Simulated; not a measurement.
All-electron atom: U in [Rn] 5f3 6d1 7s1 7p1 (not the ground configuration). Method: Dirac Kohn-Sham, PBEsol, spin-unpolarised, spherical densities, finite nucleus; open shells fill j = l - 1/2 first; Fermi nuclear charge, rms radius 5.8571 fm; computed with a radial shooting solver on a logarithmic mesh with Libxc functionals.

Normalised radial functions P(r) = r R(r) (large component), r in bohr:

r	6p1/2
0.001246	0.0129
0.002029	0.0207
0.003332	0.0342
0.005471	0.0574
0.008913	0.0938
0.01464	0.1423
0.02384	0.1733
0.03916	0.1110
0.0643	-0.1018
0.1047	-0.2351
0.172	0.1050
0.2825	0.2906
0.4601	-0.3697
0.7556	-0.1742
1.231	0.8230
2.021	0.6970
3.319	0.1543
5.407	0.0085
8.88	0.0001
14.47	0.0000

6p1/2: eigenvalue -30.698 eV, 4 radial nodes at r = 0.0524, 0.155, 0.360, 0.819 bohr, <r> = 1.65 bohr, 90 % of the charge inside 2.38 bohr.

The run behind this took 0.2 s of wall time on one thread (processor not recorded).
